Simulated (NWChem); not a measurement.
|  | SMILES | formula | geometry optimised at |
|---|---|---|---|
| A | [GeH3][MgH] | MgGeH4 | PBE0/def2-SVP |
| B | [CdH][GeH3] | CdGeH4 | PBE0/def2-SVP |
| C | C=[CH][GaH][OH] | C2H5GaO | PBE0/def2-SVP |
| D | C(=C)BO | C2H5BO | PBE0/def2-SVP |

Question: Rank by vertical ionisation energy (ΔSCF), lowest first, as NWChem gives it at PBE/def2-SVP; def2 core potentials past Kr. Flexible species stand in one conformer each, which need not be the lowest.

Answer: A (8.67 eV), B (9.02 eV), C (9.75 eV), D (10.27 eV)
